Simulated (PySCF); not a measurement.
Labels have come off several samples. The candidates:

A. `FC(F)/C=C/[SiH2]N[SiH3]`
B. `Cc1cc(C#N)nnn1`
C. `C(/C(=C\C)C(C)C)(=O)F`

Spectrum 1. ¹³C{¹H} NMR (computed): δ 163.0 (C), 140.9 (C), 129.0 (CH), 121.3 (C), 24.6 (CH3).

Spectrum 2. ¹³C{¹H} NMR (computed): δ 150.8 (CH), 142.7 (CH), 124.2 (CH).

Spectrum 3. ¹³C{¹H} NMR (computed): δ 165.6 (C), 159.4 (CH), 141.6 (C), 34.0 (CH), 24.3 (CH3), 21.1 (CH3).

Computational details: geometry from GFN2-xTB, B3LYP/pcJ-1 coupling constants (spin–dipole term left out of most H,H and C,H couplings), σ from GIAO-PBE0/pcSseg-1, in PySCF (no solvent model, one computed conformer, equivalent nuclei averaged, non-relativistic).

Scale: ¹³C vs TMS (reference shieldings calculated alike). Splittings of carbon signals by F and P are missing where no couplings were computed. Shifts are as computed. Against solution values, carbons near 30 ppm lie about +3 ppm off and those near 130 ppm about +5 ppm. Of 1211 compounds with measured shifts, 218 miss one by over three times the rms of a fit or turn the order of signals round; such compounds aren't used in these exercises.

Which spectrum belongs to which compound?

## Answers

1–B, 2–A, 3–C.

- Spectrum 1 (B): 5 ¹³C signals; δC 129.0 is an aromatic CH; δC 121.3 is a nitrile carbon.
- Spectrum 2 (A): 3 ¹³C signals; δC 150.8 is an alkene CH; δC 142.7 is an alkene CH.
- Spectrum 3 (C): 6 ¹³C signals; δC 159.4 is a β carbon of a C=C–C=O unit; δC 141.6 is an α carbon of a C=C–C=O unit.

Wall times: PBE0/pcSseg-1 NMR shielding (3 runs, 13 to 20 atoms), 23 to 94 s each; B3LYP/pcJ-1 indirect spin-spin coupling (13 atoms), 57 s. They ran on one thread of various Arm Neoverse and Intel Xeon processors (where recorded). This isn't a like-for-like benchmark. Some hosts were shared with other jobs, which can slow a run.
